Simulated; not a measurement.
Species: Np XXVIII. Configuration: [Kr] 4d10 4f14 5s2 5p4.

Method: scalar-relativistic Kohn-Sham, LB94 model potential, spin-polarised, spherical densities, finite nucleus; open shells are filled with parallel spins first (spin-orbit coupling, left out, can overturn this in heavy ions); Fermi nuclear charge, rms radius 5.7436 fm; computed with a radial shooting solver on a logarithmic mesh with Libxc functionals.

Energy parts (eV):
kinetic: 916639.31
electron-nucleus: -1917126.60
Hartree: 238634.41
(The LB94 potential has no energy functional, so no total or exchange-correlation energy is given.)

Orbitals (lengths in bohr, moments of r in powers of bohr; <r^-3> diverges for s and p1/2):
1s up: occ. 1; eigenvalue (eV) -120130.3
1s down: occ. 1; eigenvalue (eV) -120130.3
2s up: occ. 1; eigenvalue (eV) -23178.22
2s down: occ. 1; eigenvalue (eV) -23177.80
2p up: occ. 3; eigenvalue (eV) -19329.80; <r^-3> 50050
2p down: occ. 3; eigenvalue (eV) -19329.22; <r^-3> 50050
3s up: occ. 1; eigenvalue (eV) -6416.105
3s down: occ. 1; eigenvalue (eV) -6415.638
3p up: occ. 3; eigenvalue (eV) -5349.677; <r^-3> 12210
3p down: occ. 3; eigenvalue (eV) -5349.230; <r^-3> 12210
3d up: occ. 5; eigenvalue (eV) -4438.112; <r^-3> 1347
3d down: occ. 5; eigenvalue (eV) -4437.748; <r^-3> 1347
4s up: occ. 1; eigenvalue (eV) -2162.253
4s down: occ. 1; eigenvalue (eV) -2161.789
4p up: occ. 3; eigenvalue (eV) -1812.514; <r^-3> 3258
4p down: occ. 3; eigenvalue (eV) -1812.278; <r^-3> 3254
4d up: occ. 5; eigenvalue (eV) -1465.262; <r^-3> 331.6
4d down: occ. 5; eigenvalue (eV) -1465.213; <r^-3> 331.1
4f up: occ. 7; eigenvalue (eV) -1100.609; <r^-3> 76.26
4f down: occ. 7; eigenvalue (eV) -1100.562; <r^-3> 76.16
5s up: occ. 1; eigenvalue (eV) -980.6102
5s down: occ. 1; eigenvalue (eV) -980.4972
5p up: occ. 3; eigenvalue (eV) -856.4700; <r^-3> 993.9
5p down: occ. 1; eigenvalue (eV) -855.5884; <r^-3> 1005

The highest occupied level is 5p down at -855.59 eV. The spin density at the nucleus is -48.52 e/bohr^3 (1s -20.15, 2s 21.39, 3s 11.32, 4s 20.55, 5s -81.63). Spin moment in Bohr magnetons: 2.

The calculation behind this needed 0.52 s (wall time) on one thread (processor not recorded).
